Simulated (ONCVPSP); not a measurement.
Varying the ONCV potential for uranium (U)

Base potential:

```json
{"Element": "U (Z = 92)", "Generator": "ONCVPSP 4.0.1", "Type": "optimised norm-conserving Vanderbilt (ONCV)", "Functional": "LDA (Perdew-Wang 92)", "Relativity": "fully relativistic", "Frozen core": "[Xe] 4f14 5d10", "Valence charge": "14", "Reference configuration": "5f3 6s2 6p6 6d1 7s1.5 7p0.5", "Partial waves": "6s+7s: rc 2.30 bohr, ncon 4, nbas 8, qcut 4.7 1/bohr, 2 projectors; 6p+7p: rc 3.30 bohr, ncon 4, nbas 8, qcut 4.5 1/bohr, 2 projectors; 6d: rc 3.45 bohr, ncon 3, nbas 7, qcut 5.1 1/bohr, 1 projector; 5f: rc 1.45 bohr, ncon 4, nbas 8, qcut 12.9 1/bohr, 2 projectors, debl 3.1 Ha", "Local potential": "polynomial inside 1.25 bohr (lpopt 5, dvloc0 0 Ha)", "Core correction": "Teter function, fcfact 2.75, rcfact 1.15"}
```

Open shells are filled in proportion to 2j + 1.

All-electron outer shells of the reference configuration (LDA (PZ), scalar-relativistic, ld1.x):

```json
{"shell": "5p", "level (eV)": "-207.88", "outermost node (bohr)": "0.41", "outermost maximum (bohr)": "0.71"}
{"shell": "5d", "level (eV)": "-99.72", "outermost node (bohr)": "0.43", "outermost maximum (bohr)": "0.80"}
{"shell": "6s", "level (eV)": "-48.81", "outermost node (bohr)": "0.78", "outermost maximum (bohr)": "1.35"}
{"shell": "6p", "level (eV)": "-24.08", "outermost node (bohr)": "0.89", "outermost maximum (bohr)": "1.61"}
{"shell": "7s", "level (eV)": "-4.86", "outermost node (bohr)": "1.75", "outermost maximum (bohr)": "3.42"}
{"shell": "5f", "level (eV)": "-4.19", "outermost node (bohr)": "0.44", "outermost maximum (bohr)": "1.07"}
{"shell": "6d", "level (eV)": "-3.04", "outermost node (bohr)": "1.07", "outermost maximum (bohr)": "2.41"}
{"shell": "7p", "level (eV)": "-1.58", "outermost node (bohr)": "2.21", "outermost maximum (bohr)": "4.91"}
```

Cutoffs, loose and tight: the cutoffs (Ha) at which the residual kinetic energy of the hardest occupied pseudo-wave falls to 1 and 0.1 mHa per electron. They do not see the model core or the augmentation charge, which bear on the density cutoff. Test errors are all-electron minus pseudo excitation energies from the reference, over the configurations 5f3 6s2 6p6 6d1 7s2 7p0; 5f3 6s2 6p6 6d1 7s1 7p0; 5f3 6s2 6p6 6d1 7s0 7p0; 5f3 6s2 6p6 6d0 7s2 7p0. A dash means not determined; rows that change the core or the reference have their own tests.

A true bound ghost makes a file unfit for plane-wave use even where its test errors are small: the radial tests pick states by their node count and pass the ghost by.

| change | outcome | cutoff, loose | cutoff, tight | bound ghosts | GHOST(+) flags above zero | largest test error (meV) |
| --- | --- | --- | --- | --- | --- | --- |
| base | generated | 55 Ha | 63 Ha | s, p3/2 | d5/2, p1/2, d3/2 | -8.6 |
| all radii but the core radius scaled by about 0.77 (s 1.76, p 2.54, d 2.64, f 1.12 bohr); local potential polynomial inside 0.96 bohr (lpopt 5, dvloc0 0 Ha) | generated | 64 Ha | 75 Ha | s, p3/2, d5/2, p1/2, d3/2 | s | -4.1 |
| all radii but the core radius scaled by about 0.88 (s 2.02, p 2.92, d 3.04, f 1.28 bohr); local potential polynomial inside 1.10 bohr (lpopt 5, dvloc0 0 Ha) | generated | 59 Ha | 68 Ha | s, p3/2, d5/2, p1/2, d3/2 | none | -6.0 |
| all radii but the core radius scaled by about 0.95 (s 2.18, p 3.12, d 3.26, f 1.38 bohr); local potential polynomial inside 1.18 bohr (lpopt 5, dvloc0 0 Ha) | generated | 57 Ha | 65 Ha | s, p3/2, d5/2, p1/2 | none | 4 of 4 tests not solved or not reliable |
| all radii but the core radius scaled by about 1.07 (s 2.46, p 3.52, d 3.68, f 1.54 bohr); local potential polynomial inside 1.34 bohr (lpopt 5, dvloc0 0 Ha) | generated | 53 Ha | 61 Ha | s, p3/2 | d5/2, p1/2, d3/2 | -5.5 |
| all radii but the core radius scaled by about 1.18 (s 2.72, p 3.90, d 4.08, f 1.72 bohr); local potential polynomial inside 1.48 bohr (lpopt 5, dvloc0 0 Ha) | generated | 44 Ha | 51 Ha | s | p3/2, p1/2 | -5.2 |
| all radii but the core radius scaled by about 1.26 (s 2.90, p 4.14, d 4.34, f 1.82 bohr); local potential polynomial inside 1.58 bohr (lpopt 5, dvloc0 0 Ha) | generated | 47 Ha | 55 Ha | s, p1/2 | none | -6.1 |
| all radii but the core radius scaled by about 1.30 (s 2.98, p 4.28, d 4.48, f 1.88 bohr); local potential polynomial inside 1.62 bohr (lpopt 5, dvloc0 0 Ha) | generated | 52 Ha | 60 Ha | none | s, p1/2 | -5.7 |

Reading the sweep of the scale of all radii but the core radius (base = 1) (base included, trends over the rows without a ghost): Bound ghosts are found at 0.77, 0.88, 0.95, 1, 1.07, 1.18, 1.26.

Cost: 8 timed runs behind this took 11 to 14 s of wall time each (median 13 s), on one thread (processor not recorded).
